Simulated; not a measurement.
The input (input.yaml):

```yaml
crystal:
  periodic: [false, false, false]
  atoms:
    - { symbol: Si, position_ang: [0.0, 0.0, 0.0] }
    - { symbol: O, position_ang: [0.0, 0.0, 1.68] }
    - { symbol: Si, position_ang: [-1.3147, -0.4067, 2.6436] }
    - { symbol: H, position_ang: [-2.239, -1.2403, 1.8804] }
    - { symbol: H, position_ang: [-0.8506, -1.1432, 3.8157] }
    - { symbol: H, position_ang: [-1.9987, 0.8095, 3.0733] }
    - { symbol: O, position_ang: [1.5842, 0.0, -0.5594] }
    - { symbol: Si, position_ang: [2.4906, -1.3762, -0.8866] }
    - { symbol: H, position_ang: [1.6598, -2.3521, -1.5857] }
    - { symbol: H, position_ang: [3.6318, -1.0202, -1.7249] }
    - { symbol: H, position_ang: [2.9691, -1.9538, 0.366] }
    - { symbol: O, position_ang: [-0.7913, 1.3709, -0.5594] }
    - { symbol: Si, position_ang: [-2.4002, 1.4263, -1.0396] }
    - { symbol: H, position_ang: [-3.2124, 0.6421, -0.1138] }
    - { symbol: H, position_ang: [-2.862, 2.8114, -1.0378] }
    - { symbol: H, position_ang: [-2.5267, 0.8736, -2.385] }
    - { symbol: O, position_ang: [-0.7913, -1.3709, -0.5594] }
    - { symbol: Si, position_ang: [-1.673, -2.4329, 0.3983] }
    - { symbol: H, position_ang: [-1.2634, -2.287, 1.792] }
    - { symbol: H, position_ang: [-3.0964, -2.1323, 0.2761] }
    - { symbol: H, position_ang: [-1.4264, -3.8036, -0.0398] }
basis:
  gaussian: { orbitals: STO-3G }
hamiltonian:
  xc: lda
relax:
  f_tol: 0.02
  max_steps: 40
```

Command:

```bash
$ dft run input.yaml --threads 1 --pin off --max-ram 2048MiB --backend cpu --events-out ev --progress --plain --runs-dir out
```

Hardware: 1 thread of Intel(R) Xeon(R) Processor @ 2.50GHz (Skylake/Cascade Lake) (shared host).

Question: Roughly how long does this run take, and how much memory?

Answer: 9.5 min, with a peak of 0.17 GiB, for 40 ionic steps.
